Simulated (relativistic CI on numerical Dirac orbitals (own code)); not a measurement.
Computed by Dirac-Coulomb-Breit CI, separate exchange-only KLI orbitals for each configuration, model QED (radiative potential, 1s self-energy scaled to tabulated hydrogen-like ionisation energies), unscaled Slater integrals (own radial code, finite nucleus).

The strongest absorption lines from the ground level of an ion, among the configurations computed and to levels below about 1390 eV (vacuum wavelength in Å, gf): 15.147 (0.0027), 15.327 (0.012), 15.603 (0.0027), 19.568 (0.79), 19.608 (1.4), 20.172 (0.0073), 20.447 (0.59), 21.403 (0.17).

Q: Which ion is it?
A. Ac LXV
B. Ir LV
C. Ac LXVII
D. Ac LXIX

A: C. Ac LXVII has 23 electrons and the ground level 3s²3p⁶3d⁵ ²D5/2; the strongest line goes to 3s²3p⁵3d⁶ ²D°5/2. The pattern of lines fixes the number of electrons, and along that sequence the line energies rise steadily with the charge (about as its square where n changes within one kind of shell, about linearly where n is kept but much faster in heavy ions where fine structure, which grows about as Z⁴, sets the gap, and irregularly where shells cross), which fixes Z. Configurations outside the model, such as inner-shell arrays, can give stronger lines. At this charge energies of transitions that change n are usually good to better than 1 %, and those within a shell (Δn = 0) to a few per cent.

LS names give the leading component of a level, which can be under half, so a name can repeat, a term be missing and a line seem to break the LS rules.

Run time: the calculation behind this took 2 s (wall time) on one thread (processor not recorded).
